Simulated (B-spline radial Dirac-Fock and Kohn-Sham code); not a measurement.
## Magnetic form factor of the 4d shell of Bk⁵³⁺

System: berkelium as Bk⁵³⁺, configuration [Kr] 4d8.

Input file task.json (cfg lists n, l and occupation; rrms is the nuclear radius in fm):

```json
{"items": [{
  "Z": 97,
  "q": 53,
  "cfg": [[1, 0, 2], [2, 0, 2], [2, 1, 6], [3, 0, 2], [3, 1, 6], [3, 2, 10], [4, 0, 2], [4, 1, 6], [4, 2, 8]],
  "A": 247,
  "rrms": 5.8153,
  "do": ["scatter"],
  "s": [0.0, 0.05, 0.1, 0.15, 0.2, 0.25, 0.3, 0.35, 0.4, 0.45, 0.5, 0.6, 0.7, 0.8, 0.9, 1.0, 1.1, 1.2, 1.4, 1.6, 1.8, 2.0, 2.5, 3.0, 3.5, 4.0, 5.0, 6.0],
  "pz": [0, 0.1, 0.14, 0.2, 0.28, 0.39, 0.55, 0.78, 1.1, 1.5, 2.2, 3.1, 4.3, 6.1, 8.6, 12.0, 17.0, 24.0, 34.0, 48.0, 67.0],
  "hv_scatter": [5000, 17479.3, 20000, 30000, 50000, 100000, 200000, 500000]
}]}
```

Command: `python xray_run.py task.json out`

The computed values come from a B-spline atomic structure program: Dirac-Fock densities. ⟨j_K⟩ is the integral of the 4d radial density with the spherical Bessel function j_K(4πsr), s = sin θ/λ.

```
s (Å⁻¹)    ⟨j0⟩    ⟨j2⟩    ⟨j4⟩
      0  1.0000  0.0000  0.0000
   0.05  0.9982  0.0007  0.0000
    0.1  0.9928  0.0029  0.0000
   0.15  0.9839  0.0064  0.0000
    0.2  0.9716  0.0113  0.0000
   0.25  0.9560  0.0175  0.0001
    0.3  0.9371  0.0248  0.0002
   0.35  0.9153  0.0333  0.0004
    0.4  0.8907  0.0428  0.0007
   0.45  0.8634  0.0531  0.0011
    0.5  0.8339  0.0642  0.0016
    0.6  0.7687  0.0880  0.0033
    0.7  0.6974  0.1130  0.0058
    0.8  0.6223  0.1380  0.0093
    0.9  0.5455  0.1618  0.0140
      1  0.4693  0.1835  0.0199
    1.1  0.3955  0.2021  0.0269
    1.2  0.3258  0.2170  0.0351
    1.4  0.2039  0.2340  0.0540
    1.6  0.1102  0.2335  0.0746
```

Radial moments of the shell: ⟨r²⟩ = 0.09748, ⟨r⁴⟩ = 0.01390, ⟨r⁶⟩ = 0.002601 in powers of bohr.
